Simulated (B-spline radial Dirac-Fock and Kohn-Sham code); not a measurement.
## Np⁸²⁺: scattering cross sections and density moments

System: neptunium as Np⁸²⁺ in the configuration 1s2 2s2 2p6 3s1.

Calculated with a radial finite-basis atomic code, using configuration-average Dirac-Fock orbitals.

```
Sum of ⟨r⟩                          : 0.5762 bohr
Sum of ⟨r²⟩                         : 0.04767 bohr²
Sum of ⟨1/r⟩                        : 484.31 per bohr
Langevin diamagnetic susceptibility : -0.0378 × 10⁻⁶ cm³/mol
Lamb shielding (α²/3)Σ⟨1/r⟩         : 8597 ppm
```

Coherent scattering is the Thomson cross section weighted by f₀², without anomalous dispersion; incoherent scattering is Klein-Nishina weighted by S. The Lamb formula is the non-relativistic shielding expression. Electron correlation is left out. A dash stands where the photon energy is too low for the approximation behind that column; near and below the binding energies the other columns are rough too.

| hν (keV) | coherent (b) | incoherent (b) | incoherent per electron (b) |
| --- | --- | --- | --- |
| 1 | 80.48 | – | – |
| 8.0478 | 79.43 | – | – |
| 10 | 78.86 | – | – |
| 17.4793 | 75.74 | – | – |
| 20 | 74.40 | – | – |
| 50 | 54.29 | – | – |
| 100 | 29.07 | 2.239 | 0.204 |
| 200 | 11.00 | 2.892 | 0.263 |
